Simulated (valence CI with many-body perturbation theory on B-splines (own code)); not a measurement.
# Questions on Bk LXVII

Level of theory: configuration interaction combined with many-body perturbation theory (CI+MBPT): three valence electrons over a frozen Dirac-Fock core [Ar] 3d10, a basis of 11 s, 11 p, 9 d, 7 f, 5 g, 2 h, 1 i functions for each j, with the one-electron correlation potential Σ1, the two-electron term Σ2, the three-electron term Σ3, Breit, model QED; selected CI, second order for the rest (own B-spline code, finite nucleus).

No measured spectrum was set against this ion. As an estimate, large intervals hold to a few tenths of a per cent, small ones and those within an open d or f shell to about a per cent.

Levels are named by their leading jj configuration (3d3/2^4 stands for four electrons in 3d with j = 3/2), which in mixed levels can hold well under half, so a name can repeat and another be missing.

Rates and lifetimes use the calculated energies. Strong lines usually hold to 10 to 20 %, long lifetimes can be off by a factor of two.

(1) What is the ground level?

(2) How well does LS coupling describe the low levels?

(3) Where does the other parity begin?

(4) Among levels below 1539.9 eV, which E1 lines absorb most strongly from the ground level?

(5) What is the ionisation energy?

Answers

(1) (4s^2 4p1/2) J=1/2, composition 100 % 4s²4p ²P°, g = 0.651.

(2) Among the lowest 20 levels the leading LS term, summed over configurations, holds 63 % on average. For single configurations the figures are 62 % in LS and 98 % in jj coupling. Terms mix most in the J = 3/2 level at 835.3 eV, where the leading one holds 32 %.

(3) At (4s 4p1/2^2) J=1/2, 163.3 eV.

(4) to (4s^2 4d3/2) J=3/2 at 1.849 nm, f = 1.03; to (4s 4p1/2 4p3/2) J=3/2 at 2.085 nm, f = 0.542; to (4s 4p1/2 4p3/2) J=1/2 at 2.076 nm, f = 0.472.

(5) 5037.5 eV; NIST lists 5040 ± 40 eV (theoretical).

The run behind this took 2.1 min (wall time) on one thread of Arm Neoverse V1. The host was shared with other jobs, which can slow a run.
